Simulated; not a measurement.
Calculated with an electronic-structure code (gas phase, PBE0-D4/def2-TZVP geometries, no zero-point term in ΔE). CBS: MP2 limit from def2 TZ/QZ plus the TZ coupled-cluster correction, frozen cores. This one scheme is used for every species. DFT in def2-TZVPP. def2 core potentials past Kr. For I outer-core shells are correlated without core-valence functions, which leaves a few kJ/mol of doubt a bond. One conformer a species, not always the lowest.

Reaction (substitution at a C–Si bond): `CC(C)[Si]N` + HI → `CC(C)I` + `N[SiH]`

CCSD(T)/CBS gives +12.8 kJ/mol.

(1) Another level gave +16.7 kJ/mol. Which?
A. PBE0-D4/def2-TZVPP
B. RPA@PBE/def2-TZVPP
C. CCSD/def2-TZVPP
D. LDA (SPW92)/def2-TZVPP

Largest T1 diagnostic among the species: 0.015.

## Answers

(1) C. CCSD/def2-TZVPP 16.7, RPA@PBE/def2-TZVPP 11.3, LDA (SPW92) 28.0, PBE0-D4 21.5 kJ/mol.

Leaving LDA and LC-ωPBE aside and taking each functional with its dispersion term where it has one, the values, not all of them listed here, spread over 8.7 kJ/mol, from B2PLYP to revPBE-D4. LDA lies +11.4 kJ/mol from PBE without D4. At CCSD(T), def2-SVP lies +8.2 kJ/mol from the extrapolated value and def2-TZVPP +3.5 kJ/mol.

CCSD(T)/CBS has its own doubt, a few kJ/mol and more with outer-core shells, so smaller differences from it don't rank the levels.

Wall times of runs on species here (2 to 14 atoms): revPBE-D4/def2-TZVPP single point (4 runs), 0.3 to 2.4 s each; CCSD(T)/def2-TZVPP single point (4 runs), 0.8 s to 4.3 min each. They ran on 2 to 4 threads of AMD EPYC 7R13 or Arm Neoverse V2 (where recorded). Some hosts were shared, and the program was a development build.
